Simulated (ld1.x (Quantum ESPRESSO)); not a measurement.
# Scattering properties, ultrasoft potential for Zn

ld1.x (Quantum ESPRESSO) 7.5 input, shortened:

```
&input
   title='Zn', zed=30., rel=1, dft='BLYP', iswitch=3,
   config='[Ar] 3d10 4s1 4p1'
 /
 &inputp
   pseudotype=3, tm=.true., lloc=-2, rcloc=1.00,
   nlcc=.false.
 /
6
3S  1  0   2.00   0.00  0.90  1.05  0.0
4S  2  0   1.00   0.00  0.90  1.05  0.0
3P  2  1   6.00   0.00  1.00  1.15  0.0
4P  3  1   1.00   0.00  1.00  1.15  0.0
3D  3  2  10.00   0.00  0.75  0.85  0.0
3D  3  2   0.00  -0.50  0.75  0.85  0.0
 &test
   configts(1)='3s2 3p6 3d10 4s1 4p1'
 /
```

The phase is arctan(r·u′/u) with u = r·R(r), unwrapped; energies in Ry, scanned from -12 to 5 Ry. A pole is an energy at which the radial function vanishes at the test radius. The pseudo phase is shifted by a multiple of π to meet the all-electron one at the reference energy, and phase errors are pseudo minus all-electron; the curves can meet again beyond the range given. Levels narrower than the energy grid can be missing from the lists of poles.

```
channel  radius (bohr)  reference energy (Ry)  poles, all-electron  poles, pseudo  unbroken range about the reference energy with phases within 0.05 rad  phase error 1 Ry above the reference energy (rad)
      s           1.24                  -0.54                -8.62   -8.74, -4.49                                       not even at the reference energy                                             +0.200
      p           1.24                  -0.15                -4.99   -4.95, -0.93                                       not even at the reference energy                                             +0.155
      d           1.24                  -0.90                 0.89           0.76                                       not even at the reference energy                                             -0.032
```

A Bessel basis up to 400 Ry misses an occupied level by 1.83 Ry, so cutoffs and ghosts were not judged. The potential misses its own reference levels by up to 1.7 eV, so it is not fit for use.

Phases in the p channel:

| E (Ry) | all-electron | pseudo |
| --- | --- | --- |
| -12.00 | 1.270 | 4.436 |
| -11.76 | 1.263 | 4.430 |
| -11.52 | 1.255 | 4.424 |
| -11.28 | 1.247 | 4.416 |
| -11.04 | 1.238 | 4.408 |
| -10.80 | 1.228 | 4.399 |
| -10.56 | 1.216 | 4.389 |
| -10.32 | 1.204 | 4.377 |
| -10.08 | 1.189 | 4.364 |
| -9.84 | 1.173 | 4.348 |
| -9.60 | 1.153 | 4.330 |
| -9.36 | 1.130 | 4.308 |
| -9.12 | 1.103 | 4.281 |
| -8.88 | 1.069 | 4.248 |
| -8.64 | 1.026 | 4.205 |
| -8.40 | 0.971 | 4.148 |
| -8.16 | 0.896 | 4.068 |
| -7.92 | 0.790 | 3.951 |
| -7.68 | 0.633 | 3.769 |
| -7.44 | 0.391 | 3.473 |
| -7.20 | 0.031 | 3.033 |
| -6.96 | -0.408 | 2.557 |
| -6.72 | -0.791 | 2.207 |
| -6.48 | -1.055 | 1.989 |
| -6.24 | -1.226 | 1.852 |
| -6.00 | -1.341 | 1.760 |
| -5.76 | -1.421 | 1.696 |
| -5.52 | -1.481 | 1.647 |
| -5.28 | -1.527 | 1.610 |
| -5.04 | -1.563 | 1.581 |
| -4.80 | -1.593 | 1.556 |
| -4.56 | -1.619 | 1.535 |
| -4.32 | -1.640 | 1.518 |
| -4.08 | -1.659 | 1.502 |
| -3.84 | -1.676 | 1.488 |
| -3.60 | -1.692 | 1.475 |
| -3.36 | -1.706 | 1.463 |
| -3.12 | -1.718 | 1.452 |
| -2.88 | -1.731 | 1.440 |
| -2.64 | -1.742 | 1.429 |
| -2.40 | -1.753 | 1.416 |
| -2.16 | -1.764 | 1.401 |
| -1.92 | -1.774 | 1.381 |
| -1.68 | -1.784 | 1.348 |
| -1.44 | -1.794 | 1.265 |
| -1.20 | -1.804 | 0.148 |
| -0.96 | -1.814 | -1.549 |
| -0.72 | -1.824 | -1.644 |
| -0.48 | -1.835 | -1.679 |
| -0.24 | -1.845 | -1.698 |
| 0.00 | -1.855 | -1.711 |
| 0.24 | -1.866 | -1.721 |
| 0.48 | -1.877 | -1.730 |
| 0.72 | -1.889 | -1.737 |
| 0.96 | -1.901 | -1.744 |
| 1.20 | -1.914 | -1.750 |
| 1.44 | -1.927 | -1.755 |
| 1.68 | -1.941 | -1.761 |
| 1.92 | -1.956 | -1.766 |
| 2.16 | -1.972 | -1.771 |
| 2.40 | -1.988 | -1.776 |
| 2.64 | -2.006 | -1.781 |
| 2.88 | -2.026 | -1.785 |
| 3.12 | -2.046 | -1.790 |
| 3.36 | -2.069 | -1.795 |
| 3.60 | -2.094 | -1.799 |
| 3.84 | -2.120 | -1.804 |
| 4.08 | -2.150 | -1.809 |
| 4.32 | -2.182 | -1.813 |
| 4.56 | -2.218 | -1.818 |
| 4.80 | -2.258 | -1.823 |

Timing: the calculation behind this took 4 s (wall time) on one thread (processor not recorded).
